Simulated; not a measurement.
Results of a calculation; reference values are marked as such.
These are the eigenvalues of the occupied orbitals of an atom or ion with whole-number occupations (eV). Code: a radial shooting solver on a logarithmic mesh with Libxc functionals. Model: scalar-relativistic Kohn-Sham, BLYP, spin-polarised, spherical densities, finite nucleus; Fermi nuclear charge, rms radius of each element as measured or else 0.836 A^(1/3) + 0.57 fm.

| orbital | eigenvalue |
|---|---|
| 1s down | -128791.9 |
| 1s up | -128791.9 |
| 2s up | -24552.17 |
| 2s down | -24552.16 |
| 2p up | -20108.52 |
| 2p down | -20108.51 |
| 3s up | -6347.905 |
| 3s down | -6347.318 |
| 3p up | -5126.398 |
| 3p down | -5125.780 |
| 3d up | -4132.037 |
| 3d down | -4131.552 |
| 4s up | -1719.614 |
| 4s down | -1719.236 |
| 4p up | -1321.003 |
| 4p down | -1320.687 |
| 4d up | -942.9316 |
| 4d down | -942.5788 |
| 4f up | -551.2491 |
| 4f down | -550.6851 |
| 5s up | -453.9940 |
| 5s down | -452.1192 |
| 5p up | -327.6183 |
| 5p down | -325.2227 |
| 5d up | -200.2169 |
| 5d down | -197.4229 |
| 6s up | -127.9987 |
| 6s down | -125.6507 |
| 6p up | -93.5264 |
| 6p down | -91.8111 |
| 5f up | -81.6431 |

Which element is it, and in what charge state? The configuration may be excited. Open shells, if any, are filled with parallel spins first.

Answer. Z = 96, curium, charge +6: Cm6+ in [Rn] 5f4. The list shows which subshells hold electrons but not how many an open one holds; the 1s level, -4733 hartree, gives Z - s = 97.3 by -(Z - s)^2/2, which with screening and relativity narrows Z to a few neighbours, and the depths of the outer levels then fix element, charge and occupations together.

The run behind this took 0.37 s on one thread (processor not recorded).
